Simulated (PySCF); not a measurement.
Species: C5H2Cl2.
Structure used (PBE0-D3(BJ)/def2-SVP), in Å, numbered top down from 1:
```
atom  x, y, z in Å
C1    -2.5727    0.7922   -0.1800
C2    -1.5878    0.1214    0.0432
C3    -0.4394   -0.6722    0.3072
Cl4   -0.7516   -2.2712    0.9448
C5     0.7970   -0.2715    0.0981
C6     2.0202    0.1273   -0.1181
Cl7    2.9797    0.9459    1.0672
H8    -3.4447    1.3891   -0.3760
H9     2.5335   -0.0272   -1.0728
```

Computed, not measured: PBE0-D3(BJ)/def2-SVP geometry optimisation, gas phase (PySCF).

Take the most abundant isotopes and a rigid rotor. 

**Question.** Give the principal moments of inertia and the rotational constants in MHz.

**Answer.** Ia = 181.55, Ib = 581.05, Ic = 724.15 u·Å²; 505379 MHz·u·Å²/I gives A = 2784, B = 869.8, C = 697.9 MHz.

**Question.** Classify the top.

**Answer.** An asymmetric top. Ray's parameter κ = (2B − A − C)/(A − C) = -0.835; −1 is the prolate and +1 the oblate limit.

**Question.** Is it planar, by Δ = Ic − Ia − Ib?

**Answer.** Not planar: Δ = Ic − Ia − Ib = -38.45 u·Å². For a rigid frame Δ = −2 Σ m c², so Σ m c² = 19.23 u·Å² lies off the ab plane: 3.56 from hydrogen and 15.66 from heavier atoms. The atom farthest from that plane is 1.85 Å away.

**Question.** Which lines would a microwave search look for?

**Answer.** The dipole components are |μa| = 0.17 D, |μb| = 1.18 D, |μc| = 0.93 D. Intensities carry the squares of the components, which stand as 0.02 : 1.00 : 0.62 (a : b : c). Some lines, for components of 0.1 D or more:

```tsv
type	branch	J(Ka,Kc)	MHz	lower level (cm⁻¹)
a	Q	2(1,1) ← 2(1,2)	516	0.215
a	Q	3(1,2) ← 3(1,3)	1031	0.363
c	Q	1(1,1) ← 1(0,1)	1914	0.052
b	Q	3(1,2) ← 3(0,3)	2563	0.312
b	R	3(0,3) ← 2(1,2)	2906	0.215
a	R	2(1,2) ← 1(1,1)	2963	0.116
a	R	2(1,1) ← 1(1,0)	3307	0.122
b	R	1(1,1) ← 0(0,0)	3482	0.000
a	R	3(1,3) ← 2(1,2)	4438	0.215
a	R	3(0,3) ← 2(0,2)	4659	0.157
a	R	3(2,1) ← 2(2,0)	4747	0.424
b	R	2(1,2) ← 1(0,1)	4877	0.052
c	R	2(1,1) ← 1(0,1)	5393	0.052
b	Q	2(2,0) ← 2(1,1)	5753	0.232
b	Q	2(2,1) ← 2(1,2)	6257	0.215
b	Q	3(2,2) ← 3(1,3)	6522	0.363
c	R	3(1,2) ← 2(0,2)	7222	0.157
b	R	2(2,0) ← 1(1,1)	9232	0.116
c	R	3(2,2) ← 2(1,2)	10960	0.215
b	R	3(2,1) ← 2(1,2)	11015	0.215
b	R	3(3,1) ← 2(2,0)	14698	0.424
```

PBE0-D3(BJ)/def2-SVP frequencies: not computed here. Zero-point vibration and centrifugal distortion are left out. Quadrupole hyperfine structure (35Cl) is left out.

The PBE0-D3(BJ)/def2-SVP geometry optimisation behind this (9 atoms in its input) took 19 s (wall time) on one thread of AMD EPYC 9R45, with a peak memory of 0.57 GiB. The host was shared with other jobs, which can slow a run.
